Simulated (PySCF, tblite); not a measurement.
Isomers of C7H10OSi, one GFN2-xTB conformer each. Single-point energies are computed at PBE0/pcSseg-1 (PySCF, gas phase, no added dispersion term), electronic only.

Task: Rank them by PBE0/pcSseg-1 energy, lowest first (kJ/mol).
A. `[CH:1]#[C:2][C:3]1=[CH:4][C@@H:5]([CH3:6])[Si@H:7]([OH:8])[CH2:9]1` with C5–Si7–O8–H -54°
B. `[CH2:1]=[CH:2][C@H:3]([CH3:4])[C:5]1=[CH:6][SiH2:7][C:8]1=[O:9]` with C1–C2–C3–C4 -122°, C2–C3–C5–C6 -120°
C. `[CH:1]#[C:2][C:3](=[O:4])/[CH:5]=[CH:6]/[SiH:7]([CH3:8])[CH3:9]` with C2–C3–C5–C6 180°, C5–C6–Si7–C8 121°
D. `[CH2:1]=[CH:2][CH2:3][C:4]1=[CH:5][C:6](=[O:7])[SiH2:8][CH2:9]1` with C1–C2–C3–C4 -117°, C2–C3–C4–C5 -110°
E. `[O:1]=[CH:2][C:3]1=[CH:4][SiH2:5][C@H:6]2[CH2:7][C@@H:8]1[CH2:9]2` with O1–C2–C3–C4 180°

Result: A (0.0), E (31.6), D (32.1), B (103.2), C (124.9).

As drawn, the lowest has an O–H bond and an Si–O bond, which the highest lacks; the highest has a C=O bond, which the lowest lacks. Neighbours about 10 kJ/mol apart or less (O=CC1=C[SiH2][C@H]2C[C@@H]1C2 and C=CCC1=CC(=O)[SiH2]C1) can change places with a better method, another conformer or zero-point energy. GFN2-xTB itself gives, in the same order: 0.0, 37.4, 74.0, 151.5, 236.3. Both levels put the same isomer lowest; measured from each level's own lowest isomer, the values differ by up to 111.4 kJ/mol (C#CC(=O)/C=C/[SiH](C)C: 236.3 against 124.9).

Task: Which frontier levels, dipoles and rotational constants go with these structures?

Result: 
```csv
SMILES,"HOMO (eV, PBE0/pcSseg-1)",LUMO (eV),dipole (D),"A, B, C (MHz)"
C#CC1=C[C@@H](C)[Si@H](O)C1,-6.74,-0.56,1.03,"2232, 950.4, 730.5"
O=CC1=C[SiH2][C@H]2C[C@@H]1C2,-7.47,-2.02,2.79,"2618, 1122, 901.9"
C=CCC1=CC(=O)[SiH2]C1,-6.48,-1.67,4.16,"2897, 777.4, 657.8"
C=C[C@H](C)C1=C[SiH2]C1=O,-6.68,-1.67,2.84,"2333, 878.3, 833.1"
C#CC(=O)/C=C/[SiH](C)C,-7.86,-2.48,2.80,"3045, 511.5, 509.0"
```

Task: What happens when harmonic zero-point energies from GFN2-xTB frequencies are added?

Result: 
```tsv
SMILES	ZPE (kJ/mol)	electronic (kJ/mol)	with ZPE (kJ/mol)
C#CC1=C[C@@H](C)[Si@H](O)C1	380.6	0.0	0.0
O=CC1=C[SiH2][C@H]2C[C@@H]1C2	385.5	31.6	36.5
C=CCC1=CC(=O)[SiH2]C1	377.2	32.1	28.7
C=C[C@H](C)C1=C[SiH2]C1=O	376.2	103.2	98.8
C#CC(=O)/C=C/[SiH](C)C	370.0	124.9	114.3
```

The zero-point energies span 15.5 kJ/mol. The lowest isomer stays, but the order above it changes.

Wall times with 19 atoms in the input, where recorded: PBE0/pcSseg-1 NMR shielding in PySCF (5 runs), 31 s to 2.4 min each. They ran on one thread of various Arm Neoverse and Intel Xeon processors (where recorded). Some hosts were shared, so the times are rough.
